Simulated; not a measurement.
Reactions of C3H11BSi, SMILES `CB[SiH2]CC`.

Program: an electronic-structure code. Geometries: PBE0-D4/def2-TZVP. ΔE: electronic, gas phase. CCSD(T)/CBS is the MP2 limit (def2-TZVPP, def2-QZVPP) plus CCSD(T) − MP2 in def2-TZVPP, frozen cores. This one scheme is used for every species. Functionals use def2-TZVPP. One conformer a species, not always the lowest.

```tsv
reaction	B2PLYP (kcal/mol)	PBE-D4 (kcal/mol)	PBE0-D4 (kcal/mol)
`CB[SiH2]CC` + H₂ → `CB[SiH3]` + ethane	-10.1	-7.3	-8.0
`CB[SiH2]CC` + NH₃ → `CC[SiH2]N` + `BC`	-17.4	-11.8	-13.4
`CB[SiH2]CC` + `CC(C)C#N` → `CC[SiH2]C#N` + `CBC(C)C`	-16.4	-13.3	-13.7
`CB[SiH2]CC` + `[OH][AlH][Cl]` → `C[O][AlH][Cl]` + `CB[SiH2]C`	10.0	10.7	11.1
`CB[SiH2]CC` → `BC` + `CC[SiH]`	48.9	53.3	54.9
`CB[SiH2]CC` + `BNC` → `BN(C)BC` + `CC[SiH3]`	-29.1	-25.1	-26.4
`CB[SiH2]CC` + H₂O → `CB[SiH2]O` + ethane	-24.4	-20.1	-20.6
`CB[SiH2]CC` + `[OH][AlH2]` → `CC[O][AlH2]` + `CB[SiH3]`	15.8	16.7	17.1
`CB[SiH2]CC` + H₂S → `CC[SiH2]S` + `BC`	-20.3	-17.4	-18.4
`CB[SiH2]CC` + H₂O → `CC[SiH2]O` + `BC`	-28.7	-21.9	-23.4
```

Q: Give the CCSD(T)/CBS values in the same order. (Estimate.)

A: Computed: -7.5, -15.6, -16.4, 12.0, 51.3, -28.7, -21.3, 18.0, -19.4, -25.9 kcal/mol.

Largest T1 diagnostic: 0.012, for `BNC`.

Wall times of runs on species here: PBE0-D4/def2-TZVP vibrational analysis (21 runs), 0.15 s to 4.8 min each. They ran on 2 to 4 threads of various AMD EPYC, Arm Neoverse and Intel Xeon processors (where recorded), plus one NVIDIA H100 GPU for one of the runs. Some shared hosts and GPUs; development build.
